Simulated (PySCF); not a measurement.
(E)-2-chlorobut-2-ene (C₄H₇Cl), SMILES C/C=C(\C)Cl. Heavy atoms are numbered as in [CH3:1]/[CH:2]=[C:3](\[CH3:4])[Cl:5]. Hydrogens are named by the atom that carries them.

The structure is a stationary point at B3LYP-D3(BJ)/def2-SVP.

The numbers are results of PBE/def2-TZVP in PySCF, not measurements.

ESP charges are fitted to the potential on shells at 1.4 to 2.0 van der Waals radii. Atomic charges (e), one atom of each kind:

```csv
atom,ESP fit,IAO,Löwdin,meta-Löwdin,Mulliken
C1 (CH3),-0.27,-0.43,-0.30,-0.34,-0.32
C2 (CH),-0.11,-0.17,-0.22,-0.14,-0.18
C3,0.10,0.00,-0.47,0.02,0.11
C4 (CH3),-0.39,-0.44,-0.30,-0.35,-0.34
Cl5,-0.15,-0.06,0.35,-0.08,-0.14
H on C1,0.10,0.16,0.13,0.13,0.13
H on C2,0.10,0.16,0.15,0.13,0.12
H on C4,0.14,0.16,0.14,0.13,0.13
```

Computed Mayer and Wiberg (Löwdin basis) orders of the bonds:
| bond | Mayer | Wiberg |
|---|---|---|
| C1–C2 | 0.99 | 1.31 |
| C2–C3 | 1.88 | 1.98 |
| C3–C4 | 0.97 | 1.31 |
| C3–Cl5 | 0.98 | 1.59 |
